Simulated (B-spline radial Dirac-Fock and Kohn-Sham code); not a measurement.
**EELS cross sections of the Pu P2 (6p1/2) edge**

System: the free plutonium atom, 1s2 2s2 2p6 3s2 3p6 3d10 4s2 4p6 4d10 4f14 5s2 5p6 5d10 5f6 6s2 6p6 7s2. Method: the first Born approximation with generalised oscillator strengths from a Dirac-Hartree-Slater potential (longitudinal and transverse terms; continuum final states only, so no white lines or fine structure). Computed with a B-spline atomic structure program. The edge is taken at 33.38 eV (orbital energy of the model).

Generalised oscillator strength df/dE of the whole subshell in 10⁻³ per eV, against momentum transfer:

| q (1/a₀) | 6 eV above | 15 eV above | 65 eV above | 125 eV above |
| --- | --- | --- | --- | --- |
| 0.0400 | 51.9 | 27.3 | 3.14 | 0.769 |
| 0.0695 | 51.9 | 27.4 | 3.16 | 0.773 |
| 0.121 | 52.0 | 27.7 | 3.22 | 0.785 |
| 0.210 | 52.2 | 28.5 | 3.42 | 0.820 |
| 0.365 | 52.2 | 30.7 | 4.01 | 0.928 |
| 0.634 | 49.4 | 34.2 | 5.80 | 1.28 |
| 1.10 | 32.0 | 29.9 | 11.1 | 2.53 |
| 1.91 | 7.43 | 8.50 | 18.5 | 6.81 |
| 3.33 | 0.508 | 0.746 | 5.62 | 8.56 |
| 5.78 | 0.0151 | 0.0260 | 0.0960 | 0.266 |
| 10.0 | 0.000617 | 0.00108 | 0.00354 | 0.00994 |
| 17.5 | 3.09e-05 | 4.64e-05 | 0.000101 | 0.000172 |
| 30.3 | 9.92e-07 | 1.84e-06 | 4.26e-06 | 6.95e-06 |

As q goes to zero the values tend to the optical oscillator strength. At 125 eV above the edge the largest value on this grid is at q = 3.33 per a₀; a free electron at rest would take up the loss of 158 eV at q = 3.41 per a₀, where the Bethe ridge forms once the loss is well above the edge energy.
